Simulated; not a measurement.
The same redistribution along the group Mg, Zn, Cd.

Program: an electronic-structure code. Geometries: PBE0-D4/def2-TZVP. ΔE: electronic, gas phase. CCSD(T)/CBS adds triple-zeta CCSD(T) − MP2 to the extrapolated MP2 energy (def2 sets, frozen cores). DFT in def2-TZVPP. Elements past krypton have def2 core potentials. For Br, Cd, In, Mg outer-core shells are correlated without core-valence functions, which leaves a few kJ/mol of doubt a bond. Scalar relativity is left out up to krypton. One conformer a species, not always the lowest.

```tsv
reaction	CCSD(T)/CBS(def2) (kcal/mol)
`[CH3][Mg][NH2]` + `[Br][InH2]` → `[NH2][Mg][Br]` + `[CH3][InH2]`	?
`[CH3][Zn][NH2]` + `[Br][InH2]` → `[NH2][Zn][Br]` + `[CH3][InH2]`	1.6
`[CH3][Cd][NH2]` + `[Br][InH2]` → `[NH2][Cd][Br]` + `[CH3][InH2]`	1.6
```

Task: Fill in the missing values. (Estimate.)

Result: the program gave: `[CH3][Mg][NH2]` + `[Br][InH2]` → `[NH2][Mg][Br]` + `[CH3][InH2]`: -12.0 kcal/mol.

Largest T1 diagnostic: 0.014, for `[CH3][Zn][NH2]`.

Wall-clock times of runs on species here: PBE0-D4/def2-TZVP vibrational analysis (8 runs), 12 to 88 s each. They ran on 2 to 4 threads of Arm Neoverse V2 or Intel Xeon Platinum 8259CL (where recorded). Some shared hosts; development build.
